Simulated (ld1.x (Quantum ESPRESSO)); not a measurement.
molybdenum (Mo): ultrasoft pseudisation with LDA (PZ), scalar-relativistic reference atom.

- Element: Mo
- Generator: ld1.x (Quantum ESPRESSO) 7.5
- Type: ultrasoft
- Functional: LDA (PZ)
- Relativity: scalar-relativistic
- Frozen core: [Ar] 3d10
- Valence charge: 14
- Reference configuration: 4s2 4p6 4d4 5s2 5p0
- Partial waves: 4s (bound): rcut 1.45, rcutus 1.85 bohr; 5s (bound): rcut 1.45, rcutus 1.85 bohr; 4p (bound): rcut 1.70, rcutus 1.95 bohr; 5p (bound, empty): rcut 1.70, rcutus 1.95 bohr; 4d (bound): rcut 2.05, rcutus 2.35 bohr; 4d channel at 2.65 Ry: rcut 2.05, rcutus 2.35 bohr
- Local potential: all-electron potential smoothed inside 1.45 bohr (lloc = -1)
- Core correction: none
- Augmentation charge: PSQ, inside the norm-conserving radii

(1) Does this generation succeed?

Results:

(1) No. ld1.x (Quantum ESPRESSO) 7.5 stopped with "chargeps: negative rho": the spherical valence density built from the smooth waves and the augmentation charge turned negative at some radius.

The run behind this lasted 0.14 s of wall time on one thread (processor not recorded).
